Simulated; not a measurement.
TiO(hfac)2 (C10H2F12O5Ti) was relaxed with r2SCAN-D4 (def2-SVP) in these states: charge +1 doublet, charge -1 doublet, neutral singlet. The geometries follow in no particular order.

Single mean-field runs in def2-SVP are fitted with def2-universal-jkfit.

A:

Cartesian coordinates in Å:
```
Ti 0.344 -0.025 -0.729
O 1.023 -0.075 -2.167
O 1.617 -1.063 0.442
C 1.689 -2.259 0.823
C 2.932 -2.608 1.668
F 2.894 -1.889 2.785
F 4.022 -2.306 0.979
F 2.941 -3.903 1.975
C 0.707 -3.245 0.542
C -0.474 -2.892 -0.163
C -1.592 -3.930 -0.391
F -1.828 -4.033 -1.691
F -2.688 -3.508 0.231
F -1.236 -5.117 0.094
O -0.706 -1.744 -0.620
H 0.847 -4.269 0.892
O -1.341 1.042 -1.027
C -1.649 2.256 -0.909
C -3.081 2.619 -1.352
F -3.937 1.966 -0.573
F -3.251 2.249 -2.612
F -3.289 3.929 -1.238
C -0.781 3.251 -0.386
C 0.505 2.889 0.098
C 1.420 3.943 0.757
F 2.574 3.978 0.108
F 1.626 3.587 2.020
F 0.850 5.145 0.722
O 0.974 1.724 0.052
H -1.112 4.289 -0.330
```

B:

```xyz
30

Ti   -0.449    0.882    1.018
O    -0.958    1.883    2.174
O     1.443    0.380    1.459
C     2.539    0.564    0.814
C     3.724   -0.174    1.400
F     3.528   -1.506    1.391
F     3.942    0.179    2.680
F     4.869    0.062    0.723
C     2.695    1.353   -0.332
C     1.595    2.031   -0.873
C     1.756    2.881   -2.115
F     1.381    4.155   -1.893
F     0.996    2.423   -3.128
F     3.031    2.914   -2.559
O     0.395    2.007   -0.412
H     3.673    1.446   -0.799
O    -1.966    0.647   -0.273
C    -2.623   -0.400   -0.625
C    -3.547   -0.175   -1.803
F    -2.863    0.199   -2.901
F    -4.440    0.800   -1.550
F    -4.249   -1.281   -2.130
C    -2.537   -1.663   -0.025
C    -1.678   -1.867    1.062
C    -1.578   -3.231    1.710
F    -1.878   -3.177    3.021
F    -0.331   -3.731    1.617
F    -2.410   -4.135    1.149
O    -0.917   -0.981    1.598
H    -3.145   -2.484   -0.399
```

C:

```xyz
30

Ti   -0.639   -0.460    0.319
O    -1.837   -1.322    0.917
O    -0.926   -0.458   -1.677
C    -0.494   -1.207   -2.599
C    -1.099   -0.910   -3.978
F    -0.779    0.334   -4.347
F    -2.427   -1.008   -3.923
F    -0.650   -1.756   -4.912
C     0.468   -2.214   -2.459
C     1.079   -2.408   -1.214
C     2.212   -3.432   -1.065
F     1.899   -4.322   -0.124
F     3.335   -2.805   -0.703
F     2.445   -4.087   -2.209
O     0.808   -1.784   -0.149
H     0.776   -2.804   -3.321
O     0.453    0.117    1.914
C     0.420    1.154    2.637
C     1.361    1.098    3.847
F     2.625    0.994    3.426
F     1.075    0.035    4.598
F     1.259    2.195    4.608
C    -0.353    2.298    2.402
C    -1.133    2.369    1.241
C    -1.902    3.655    0.910
F    -3.201    3.386    0.774
F    -1.449    4.163   -0.239
F    -1.759    4.580    1.867
O    -1.263    1.457    0.376
H    -0.306    3.142    3.086
```

**Question.** Judge from the bond lengths which geometry belongs to which state (an estimate).

**Answer.** A is the charge +1 doublet (C10–C11 1.543 Å, C24–C25 1.543 Å, C4–C5 1.543 Å); B is the charge -1 doublet (C10–C11 1.514 Å, C24–C25 1.514 Å, C4–C5 1.514 Å); C is the neutral singlet (C10–C11 1.534 Å, C24–C25 1.534 Å, C4–C5 1.535 Å).

Run times: 3 timed runs behind this (r2SCAN-D4/def2-SVP relaxation; inputs of 30 atoms) took 22 s to 1.8 min of wall time each, on one NVIDIA H100 GPU, with 2 threads of AMD EPYC 7R13. Launch command: `dft run in.yaml --threads 2 --pin off --events-out ev --progress --plain --max-ram 32768MiB --backend cuda --devices 0, --max-vram 18GiB`. The hosts and some GPUs were shared with other jobs. The program was a development build.
